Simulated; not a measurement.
`N[SiH2]OC=O` + `C[S][GeH3]` → `N[SiH2][S][GeH3]` + `COC=O`  (formal exchange of groups at the Si–O bond)

Gas-phase electronic energies from the program, PBE0-D4/def2-TZVP geometries. CCSD(T)/CBS adds triple-zeta CCSD(T) − MP2 to the extrapolated MP2 energy (def2 sets, frozen cores). Functionals use def2-TZVPP. B3LYP here is the variant with VWN-RPA as its local correlation; programs differ in this. For Ge outer-core shells are correlated without core-valence functions, which leaves a few kJ/mol of doubt a bond. Scalar relativity is left out up to krypton. Each species was taken in one conformer, which may not be the lowest.

`N[SiH2]OC=O`:

Z-matrix (Å, degrees):
```
Si
O 1 1.707
N 1 1.697 2 109.7
H 1 1.476 2 107.3 3 118.0
H 1 1.476 2 107.3 3 -118.0
C 2 1.326 1 118.9 3 180.0
H 3 1.006 1 121.7 2 -76.7
H 3 1.006 1 121.7 2 76.7
O 6 1.199 2 124.7 1 0.0
H 6 1.101 2 111.4 1 -180.0
```

`C[S][GeH3]`:

Z-matrix (Å, degrees):
```
C
S 1 1.813
H 1 1.090 2 106.7
H 1 1.090 2 111.3 3 118.5
H 1 1.090 2 111.3 3 -118.5
Ge 2 2.212 1 99.2 3 -180.0
H 6 1.533 2 106.6 1 179.9
H 6 1.540 2 109.9 1 59.8
H 6 1.540 2 109.9 1 -60.0
```

`N[SiH2][S][GeH3]`:

Z-matrix (Å, degrees):
```
Si
S 1 2.147
N 1 1.708 2 113.0
H 1 1.484 2 109.4 3 119.4
H 1 1.486 2 107.5 3 -120.8
Ge 2 2.223 1 97.0 3 165.2
H 3 1.008 1 120.3 2 -64.4
H 3 1.007 1 119.6 2 79.7
H 6 1.533 2 106.4 1 162.7
H 6 1.538 2 109.6 1 43.2
H 6 1.536 2 110.1 1 -77.4
```

`COC=O`:

Cartesian coordinates in Å:
```
C -0.580 0.651 -0.542
O 0.716 0.358 -0.020
C 0.806 -0.772 0.674
O -0.090 -1.536 0.885
H -1.305 0.743 0.268
H -0.480 1.594 -1.073
H -0.905 -0.138 -1.220
H 1.839 -0.900 1.028
```

| level | ΔE (kJ/mol) | difference from CCSD(T)/CBS |
| --- | --- | --- |
| PBE-D4 | 43.5 | -11.7 |
| r2SCAN-D4 | 49.7 | -5.5 |
| PBE0-D4 | 46.2 | -9.0 |
| B3LYP-D4 | 53.6 | -1.6 |
| ωB97X-V | 52.8 | -2.4 |
| ωB97M-V | 55.3 | 0.1 |
| B2PLYP | 56.9 | 1.7 |
| PBE | 45.0 | -10.2 |
| r2SCAN | 50.1 | -5.1 |
| PBE0 | 47.7 | -7.5 |
| B3LYP | 56.2 | 1.0 |
| HF/def2-TZVPP | 61.3 | 6.1 |
| MP2/def2-TZVPP | 56.5 | 1.3 |
| SCS-MP2/def2-TZVPP | 57.7 | 2.5 |
| CCSD/def2-TZVPP | 56.7 | 1.5 |
| CCSD(T)/def2-TZVPP | 54.6 | -0.6 |
| HF/def2-QZVPP | 62.3 | 7.1 |
| MP2/def2-QZVPP | 57.2 | 2.0 |
| SCS-MP2/def2-QZVPP | 58.4 | 3.2 |
| HF/CBS(def2) | 62.4 | 7.2 |
| MP2/CBS(def2) | 57.1 | 1.9 |
| CCSD/CBS(def2) | 57.3 | 2.1 |
| CCSD(T)/CBS | 55.2 | 0 |

Largest T1 diagnostic among the species: 0.015.

In def2-TZVPP, CCSD(T) changes the Hartree–Fock value by −6.7 kJ/mol (the triples alone add −2.1 kJ/mol) and MP2 changes it by −4.8 kJ/mol.

CCSD(T)/CBS has its own doubt, a few kJ/mol and more with outer-core shells, so smaller differences from it don't rank the levels.

Wall-clock times of runs on species here (8 to 11 atoms): PBE-D4/def2-TZVPP single point (4 runs), 1.1 to 10 s each; B3LYP-D4/def2-TZVPP single point (4 runs), 2 to 15 s each; wB97X-V/def2-TZVPP single point (4 runs), 3.1 to 20 s each; wB97M-V/def2-TZVPP single point (4 runs), 4.1 to 29 s each; PBE0-D4/def2-TZVP relaxation (4 runs), 13 s to 3.9 min each; PBE0-D4/def2-TZVP vibrational analysis (3 runs), 68 s to 6.4 min each. They ran on 2 to 4 threads of Intel Xeon 6975P-C (where recorded). Some hosts were shared, and the program was a development build.
